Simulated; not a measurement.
Values are calculated unless marked as measured or tabulated.
Species: Fm2+. Configuration: [Rn] 5f12.

Code: a radial shooting solver on a logarithmic mesh with Libxc functionals. Model: Dirac Kohn-Sham, XLYP, spin-unpolarised, spherical densities, finite nucleus; open shells fill j = l - 1/2 first; Fermi nuclear charge, rms radius 5.89 fm (estimated from 0.836 A^(1/3) + 0.57 fm).

Energy parts (eV):
part                       energy
total                  -949229.09
kinetic                1221703.41
electron-nucleus      -2504099.98
Hartree                 348504.38
exchange-correlation    -15336.90

Orbitals (lengths in bohr, moments of r in powers of bohr; <r^-3> diverges for s and p1/2; r(max) is where P^2 peaks; r(90%) holds 90 % of the orbital's charge):
\begin{tabular}{lrrrrrr}
orbital & occ. & eigenvalue (eV) & <1/r> & r(90%) & <r^-3> & r(max) \\ \hline
1s1/2 & 2 & -142169.8 & 143.4 & 0.0225 & - & 0.006921 \\
2s1/2 & 2 & -27443.86 & 37.03 & 0.0789 & - & 0.04254 \\
2p1/2 & 2 & -26584.67 & 37.10 & 0.0677 & - & 0.02951 \\
2p3/2 & 4 & -20736.62 & 25.12 & 0.0828 & 48070 & 0.03955 \\
3s1/2 & 2 & -7115.806 & 13.32 & 0.192 & - & 0.1207 \\
3p1/2 & 2 & -6712.997 & 13.26 & 0.184 & - & 0.1110 \\
3p3/2 & 4 & -5336.408 & 10.07 & 0.212 & 12370 & 0.1307 \\
3d3/2 & 4 & -4700.892 & 9.978 & 0.188 & 2221 & 0.09982 \\
3d5/2 & 6 & -4436.369 & 9.397 & 0.196 & 1620 & 0.1049 \\
4s1/2 & 2 & -1906.200 & 5.717 & 0.400 & - & 0.2676 \\
4p1/2 & 2 & -1717.949 & 5.614 & 0.400 & - & 0.2626 \\
4p3/2 & 4 & -1344.280 & 4.524 & 0.454 & 3419 & 0.2998 \\
4d3/2 & 4 & -1046.593 & 4.352 & 0.456 & 586.6 & 0.2864 \\
4d5/2 & 6 & -980.2539 & 4.147 & 0.471 & 414.9 & 0.2967 \\
4f5/2 & 6 & -587.9305 & 3.908 & 0.464 & 107.6 & 0.2475 \\
4f7/2 & 8 & -569.5060 & 3.832 & 0.472 & 99.50 & 0.2519 \\
5s1/2 & 2 & -447.7770 & 2.596 & 0.800 & - & 0.5443 \\
5p1/2 & 2 & -369.8057 & 2.486 & 0.830 & - & 0.5550 \\
5p3/2 & 4 & -272.9915 & 2.067 & 0.946 & 879.8 & 0.6292 \\
5d3/2 & 4 & -158.7673 & 1.847 & 1.06 & 129.3 & 0.6658 \\
5d5/2 & 6 & -144.4629 & 1.764 & 1.10 & 89.58 & 0.6891 \\
6s1/2 & 2 & -74.0019 & 1.074 & 1.79 & - & 1.143 \\
6p1/2 & 2 & -50.8910 & 0.9509 & 2.03 & - & 1.238 \\
6p3/2 & 4 & -36.2082 & 0.7662 & 2.45 & 122.0 & 1.461 \\
5f5/2 & 6 & -20.3720 & 1.231 & 1.77 & 12.15 & 0.8181 \\
5f7/2 & 6 & -18.4090 & 1.188 & 1.85 & 10.77 & 0.8360 \\
7s1/2 & 0 & -16.1315 & 0.3856 & 4.61 & - & 2.918 \\
6d3/2 & 0 & -13.6923 & 0.4816 & 4.02 & 7.112 & 2.075 \\
6d5/2 & 0 & -12.9410 & 0.4535 & 4.22 & 4.595 & 2.207 \\
\end{tabular}

The highest occupied level is 5f7/2 at -18.409 eV. For comparison, the ionisation energy in NIST's Atomic Spectra Database is 23.2 eV (semi-empirical). In exact Kohn-Sham theory the highest level is minus the ionisation energy, but local and semilocal functionals leave it too shallow, through self-interaction and a potential that decays too fast; potentials with the right tail come closer.

Run on one thread of a shared host, so times are rough (Arm Neoverse N1): 0.29 s of CPU time, 0.29 s wall, 16 iterations on 2338 mesh points.

Beside tabulated values, note that spin-unpolarised runs miss the spin-polarisation part of the exchange energy of open shells.
